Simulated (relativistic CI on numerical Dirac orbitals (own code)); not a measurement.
**Calculated levels, Lv93+**

Method of calculation: Dirac-Coulomb-Breit CI, separate exchange-only KLI orbitals for each configuration, model QED (radiative potential, 1s self-energy scaled to tabulated hydrogen-like ionisation energies up to Z = 110 and extrapolated), unscaled Slater integrals (own radial code, finite nucleus).

CI space (outside the closed core [Ne]): 3s2 3p6 3d5, 3s2 3p5 3d6, 3s2 3p4 3d7, 3s 3p6 3d6, 3p6 3d7, 3s2 3p6 3d4 4s, 3s 3p5 3d7, 3s2 3p6 3d4 4p, 3s2 3p6 3d4 4d, 3s2 3p4 3d6 4s, 3s2 3p5 3d5 4s, 3s2 3p6 3d4 4f, 3s2 3p6 3d3 4s2, 3s2 3p4 3d6 4p, 3s2 3p6 3d3 4s 4p, 3s2 3p5 3d5 4p, 3s2 3p6 3d3 4s 4d, 3s2 3p5 3d4 4s2, 3s2 3p6 3d4 5s, 3s2 3p6 3d3 4p2, 3s 3p5 3d6 4s, 3s 3p6 3d5 4s, 3s2 3p6 3d4 5d, 3s2 3p6 3d4 5g, 3s2 3p6 3d3 4d2, 3p6 3d5 4s2. Levels of other configurations are missing.

The lowest level is 3s2 3p6 3d5 2D_5/2, with 29 % of that term; Hund's rules for 3s2 3p6 3d5 give 6S with J = 5/2, of which the calculation keeps J, while another term leads.

| No. | Configuration | Term | J | E (Ry) | % | jj configuration (%) |
| --- | --- | --- | --- | --- | --- | --- |
| 1 | 3s2 3p6 3d5 | 2D | 5/2 | 0.000 | 29 | 3d5/2 (100) |
| 2 | 3s2 3p6 3d5 | 4P | 5/2 | 41.326 | 27 | 3d3/2^3 3d5/2^2 (100) |
| 3 | 3s2 3p6 3d5 | 2H | 11/2 | 42.354 | 49 | 3d3/2^3 3d5/2^2 (100) |
| 4 | 3s2 3p6 3d5 | 4G | 7/2 | 42.540 | 28 | 3d3/2^3 3d5/2^2 (100) |
| 5 | 3s2 3p6 3d5 | 4D | 3/2 | 43.045 | 35 | 3d3/2^3 3d5/2^2 (100) |
| 6 | 3s2 3p6 3d5 | 2G | 9/2 | 43.402 | 40 | 3d3/2^3 3d5/2^2 (100) |
| 7 | 3s2 3p6 3d5 | 2D | 5/2 | 44.111 | 45 | 3d3/2^3 3d5/2^2 (100) |
| 8 | 3s2 3p6 3d5 | 2G | 7/2 | 44.612 | 39 | 3d3/2^3 3d5/2^2 (100) |
| 9 | 3s2 3p6 3d5 | 2S | 1/2 | 45.113 | 39 | 3d3/2^3 3d5/2^2 (99) |
| 10 | 3s2 3p6 3d5 | 2D | 3/2 | 47.523 | 69 | 3d3/2^3 3d5/2^2 (100) |
| 11 | 3s2 3p6 3d5 | 6S | 5/2 | 83.835 | 41 | 3d3/2^2 3d5/2^3 (100) |
| 12 | 3p5 3d6(3F) | 4G° | 11/2 | 84.125 | 44 | 3p3/2^3 3d5/2^2 (100) |
| 13 | 3s2 3p6 3d5 | 4G | 11/2 | 84.584 | 52 | 3d3/2^2 3d5/2^3 (100) |
| 14 | 3s2 3p6 3d5 | 4D | 7/2 | 84.896 | 53 | 3d3/2^2 3d5/2^3 (100) |
| 15 | 3s2 3p6 3d5 | 2I | 13/2 | 84.932 | 100 | 3d3/2^2 3d5/2^3 (100) |
| 16 | 3s2 3p6 3d5 | 4G | 9/2 | 84.980 | 66 | 3d3/2^2 3d5/2^3 (100) |
| 17 | 3p5 3d6(1D) | 2D° | 5/2 | 85.399 | 32 | 3p3/2^3 3d5/2^2 (100) |
| 18 | 3p5 3d6(3F) | 4F° | 9/2 | 85.531 | 38 | 3p3/2^3 3d5/2^2 (100) |
| 19 | 3p5 3d6(3P) | 4D° | 7/2 | 86.122 | 36 | 3p3/2^3 3d5/2^2 (100) |
| 20 | 3s2 3p6 3d5 | 4D | 1/2 | 86.152 | 80 | 3d3/2^2 3d5/2^3 (100) |
| 21 | 3s2 3p6 3d5 | 2F | 5/2 | 86.163 | 43 | 3d3/2^2 3d5/2^3 (100) |
| 22 | 3s2 3p6 3d5 | 4P | 3/2 | 86.209 | 54 | 3d3/2^2 3d5/2^3 (100) |
| 23 | 3s2 3p6 3d5 | 2H | 9/2 | 86.684 | 55 | 3d3/2^2 3d5/2^3 (100) |
| 24 | 3s2 3p6 3d5 | 2G | 7/2 | 86.961 | 61 | 3d3/2^2 3d5/2^3 (100) |
| 25 | 3p5 3d6(1D) | 2P° | 1/2 | 87.111 | 44 | 3p3/2^3 3d5/2^2 (100) |
| 26 | 3s2 3p6 3d5 | 2D | 3/2 | 87.368 | 80 | 3d3/2^2 3d5/2^3 (100) |
| 27 | 3s2 3p6 3d5 | 4F | 5/2 | 87.606 | 66 | 3d3/2^2 3d5/2^3 (100) |
| 28 | 3s2 3p6 3d5 | 2G | 7/2 | 88.231 | 50 | 3d3/2^2 3d5/2^3 (100) |
| 29 | 3s2 3p6 3d5 | 4P | 1/2 | 88.458 | 53 | 3d3/2^2 3d5/2^3 (99) |
| 30 | 3p5 3d6(3F) | 2F° | 7/2 | 88.822 | 30 | 3p3/2^3 3d5/2^2 (100) |
| 31 | 3s2 3p6 3d5 | 2G | 9/2 | 89.425 | 82 | 3d3/2^2 3d5/2^3 (100) |
| 32 | 3p5 3d6(1S) | 2P° | 3/2 | 90.083 | 37 | 3p3/2^3 3d5/2^2 (99) |
| 33 | 3p5 3d6(3F) | 2D° | 5/2 | 91.528 | 30 | 3p3/2^3 3d5/2^2 (100) |
| 34 | 3p5 3d6(1S) | 2P° | 3/2 | 91.680 | 28 | 3p3/2^3 3d5/2^2 (100) |
| 35 | 3s2 3p6 3d5 | 2P | 3/2 | 91.725 | 74 | 3d3/2^2 3d5/2^3 (100) |
| 36 | 3s2 3p6 3d5 | 2D | 5/2 | 92.377 | 84 | 3d3/2^2 3d5/2^3 (100) |
| 37 | 3p5 3d6(5D) | 6F° | 11/2 | 126.113 | 46 | 3p3/2^3 3d3/2^3 3d5/2^3 (100) |
| 38 | 3p5 3d6(3G) | 4H° | 13/2 | 126.451 | 66 | 3p3/2^3 3d3/2^3 3d5/2^3 (100) |
| 39 | 3p5 3d6(5D) | 6F° | 9/2 | 126.512 | 35 | 3p3/2^3 3d3/2^3 3d5/2^3 (100) |
| 40 | 3p5 3d6(3H) | 4I° | 15/2 | 127.224 | 63 | 3p3/2^3 3d3/2^3 3d5/2^3 (100) |
| 41 | 3p5 3d6(3P) | 4P° | 5/2 | 127.607 | 24 | 3p3/2^3 3d3/2^3 3d5/2^3 (100) |
| 42 | 3p5 3d6(3F) | 2D° | 3/2 | 127.633 | 31 | 3p3/2^3 3d3/2^3 3d5/2^3 (100) |
| 43 | 3p5 3d6(3F) | 4F° | 7/2 | 127.656 | 31 | 3p3/2^3 3d3/2^3 3d5/2^3 (100) |
| 44 | 3p5 3d6(5D) | 6D° | 9/2 | 127.763 | 23 | 3p3/2^3 3d3/2^3 3d5/2^3 (100) |
| 45 | 3s2 3p6 3d5 | 4P | 5/2 | 127.822 | 31 | 3d3/2 3d5/2^4 (100) |
| 46 | 3p5 3d6(3G) | 2F° | 7/2 | 128.031 | 35 | 3p3/2^3 3d3/2^3 3d5/2^3 (100) |
| 47 | 3p5 3d6(3H) | 2I° | 13/2 | 128.367 | 46 | 3p3/2^3 3d3/2^3 3d5/2^3 (100) |
| 48 | 3p5 3d6(3G) | 4G° | 11/2 | 128.692 | 42 | 3p3/2^3 3d3/2^3 3d5/2^3 (100) |
| 49 | 3s2 3p6 3d5 | 2H | 11/2 | 128.781 | 51 | 3d3/2 3d5/2^4 (100) |
| 50 | 3p5 3d6(1F) | 2G° | 9/2 | 128.883 | 34 | 3p3/2^3 3d3/2^3 3d5/2^3 (100) |
| 51 | 3p5 3d6(3D) | 4P° | 1/2 | 128.940 | 36 | 3p3/2^3 3d3/2^3 3d5/2^3 (100) |
| 52 | 3s2 3p6 3d5 | 2F | 7/2 | 128.959 | 28 | 3d3/2 3d5/2^4 (100) |
| 53 | 3p5 3d6(3D) | 2P° | 3/2 | 129.254 | 26 | 3p3/2^3 3d3/2^3 3d5/2^3 (100) |
| 54 | 3s2 3p6 3d5 | 4D | 3/2 | 129.505 | 34 | 3d3/2 3d5/2^4 (100) |
| 55 | 3p5 3d6(3P) | 4D° | 7/2 | 129.527 | 30 | 3p3/2^3 3d3/2^3 3d5/2^3 (100) |
| 56 | 3s2 3p6 3d5 | 2G | 9/2 | 129.875 | 44 | 3d3/2 3d5/2^4 (100) |
| 57 | 3p5 3d6(3F) | 4D° | 5/2 | 130.289 | 19 | 3p3/2^3 3d3/2^3 3d5/2^3 (100) |
| 58 | 3s2 3p6 3d5 | 2D | 5/2 | 130.605 | 51 | 3d3/2 3d5/2^4 (100) |
| 59 | 3p5 3d6(3F) | 4G° | 9/2 | 130.685 | 37 | 3p3/2^3 3d3/2^3 3d5/2^3 (100) |
| 60 | 3p5 3d6(1S) | 2P° | 3/2 | 130.910 | 35 | 3p3/2^3 3d3/2^3 3d5/2^3 (99) |
| 61 | 3p5 3d6(5D) | 4D° | 5/2 | 130.982 | 43 | 3p3/2^3 3d3/2^3 3d5/2^3 (100) |
| 62 | 3s2 3p6 3d5 | 2G | 7/2 | 131.089 | 43 | 3d3/2 3d5/2^4 (100) |
| 63 | 3p5 3d6(1G) | 2H° | 11/2 | 131.493 | 59 | 3p3/2^3 3d3/2^3 3d5/2^3 (100) |
| 64 | 3p5 3d6(1F) | 2F° | 7/2 | 131.682 | 41 | 3p3/2^3 3d3/2^3 3d5/2^3 (100) |
| 65 | 3s2 3p6 3d5 | 2S | 1/2 | 131.845 | 40 | 3d3/2 3d5/2^4 (100) |
| 66 | 3p5 3d6(1F) | 2F° | 5/2 | 132.016 | 25 | 3p3/2^3 3d3/2^3 3d5/2^3 (100) |
| 67 | 3p5 3d6(1D) | 2F° | 7/2 | 132.060 | 27 | 3p3/2^3 3d3/2^3 3d5/2^3 (99) |
| 68 | 3p5 3d6(3P) | 2D° | 3/2 | 132.361 | 42 | 3p3/2^3 3d3/2^3 3d5/2^3 (100) |
| 69 | 3p5 3d6(3D) | 4P° | 1/2 | 132.580 | 32 | 3p3/2^3 3d3/2^3 3d5/2^3 (100) |
| 70 | 3p5 3d6(3F) | 4D° | 5/2 | 132.671 | 28 | 3p3/2^3 3d3/2^3 3d5/2^3 (100) |

Energies count from the lowest computed level; ° marks odd parity. Percentages are summed over parent terms; the parents shown are those of the largest component, closed shells are left out there. Filled j subshells are mostly left out of the jj labels.

The mean weight of the leading LS term, summed over parents, in these 70 levels is 44 %, and that of the leading jj configuration (from the same eigenvectors) 100 %, so jj coupling describes them better and the LS labels are nominal.

At this charge energies of transitions that change n are usually good to better than 1 %, and those within a shell (Δn = 0) to a few per cent.

LS names give the leading component of a level, which can be under half, so a name can repeat, a term be missing and a line seem to break the LS rules.

Timing: the run behind this took 18 s (wall time) on one thread (processor not recorded).
